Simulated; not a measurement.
Problem. Neutral americium, [Rn] 5f7 7s2. All-electron calculation, non-relativistic Kohn-Sham, PBE, spin-polarised, spherical densities, point nucleus. Program: a radial shooting solver on a logarithmic mesh with Libxc functionals. Every spin shell is full or empty, so the densities are truly spherical. Functionals are evaluated on that one density, not self-consistently. Rank these exchange functionals by their error against the exact value of the orbitals, and give that value: LDA, PBE, revPBE, PW86, OPTX, WC, AM05, B86b, EV93, revTPSS, Tao-Mo, MVS.

Solution. Exact: -454.764 hartree. From best to worst, with 100 (|E| - |E exact|)/|E exact| (equal figures are ties): B86b -0.01, MVS +0.04, revPBE -0.25, PBE -0.33, PW86 -0.44, EV93 -0.55, WC -0.57, Tao-Mo -0.82, revTPSS -0.88, OPTX +2.10, AM05 -3.35, LDA -3.51.

Time and hardware: the run behind this took 0.49 s on one thread (processor not recorded).
